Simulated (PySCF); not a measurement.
**29Si chemical shifts**

Computational details: GFN2-xTB structure, GIAO PBE0/pcSseg-1 shieldings, in PySCF 2.14.0 with density-fitted response routines (fast rotation and ring inversion assumed for equivalent nuclei, a single conformation, no solvent model, relativity neglected).

Shieldings were converted by a linear fit to measured shifts: 29Si: δ = 279.94 − 0.822σ (rms 8.9 ppm, 72 shifts, 25.8 ppm with the 6 outliers that the fit left out vs TMS, solution or neat liquid). A few per cent of atoms miss by over 2 rms, more outside the fitted compound classes.

(1) Give the 29Si shifts of `O=C1CC=C[Si@]12CCOC2`.

(2) Match the shifts 15.9, -2.7, -19.9, -41.5, -51.3 ppm to `C#C[C@H](CSCC)[SiH](F)F`, `C[C@H](CCl)[Si](Cl)(Cl)Cl`, `CC1=C[SiH2]C(C)=C1C(=O)O`, `F[C@@H]1C[SiH2][C@@H]2S[C@H]1C[C@H]2F`, `CS[Si@@H]1CCC=C(F)[C@H]1F`.

Results:

(1) 
```tsv
compound	environment	δ (ppm)
O=C1CC=C[Si@]12CCOC2	silicon bonded to 4 C, in a 5-membered ring	-25.9
```

(2) 15.9: C[C@H](CCl)[Si](Cl)(Cl)Cl (silicon bonded to C, 3 Cl); -2.7: CS[Si@@H]1CCC=C(F)[C@H]1F (silicon bonded to 2 C, S, H, in a 6-membered ring); -19.9: C#C[C@H](CSCC)[SiH](F)F (silicon bonded to C, 2 F, H); -41.5: CC1=C[SiH2]C(C)=C1C(=O)O (silicon bonded to 2 C, 2 H, in a 5-membered ring); -51.3: F[C@@H]1C[SiH2][C@@H]2S[C@H]1C[C@H]2F (silicon bonded to 2 C, 2 H, in a 6-membered ring).

Time and hardware: 6 timed runs behind this (PBE0/pcSseg-1 NMR shielding; inputs of 14 to 20 atoms) needed 63 s to 2 min of wall time each (median 1.8 min), on one thread of Arm Neoverse N1 or Arm Neoverse V1. The hosts were shared with other jobs.
